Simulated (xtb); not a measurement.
CF$_{2}$ (SMILES F[C]F), singlet, from a rough starting geometry.

Here is a job for xtb.
```
$ xtb mol.xyz --gfn 2 --opt vtight --json

# file mol.xyz
3

F     -0.99448511    -0.30637251     0.05059162
C      0.04161954     0.50650446     0.04984241
F      0.99796845    -0.21297402    -0.03542733
```

### Question
Estimate the dipole moment that GFN2-xTB (xtb 6.7.1) returns for this input.

### Answer
0.41 D

### Question
Give the HOMO-LUMO gap at the level GFN2-xTB.

### Answer
2.59 eV
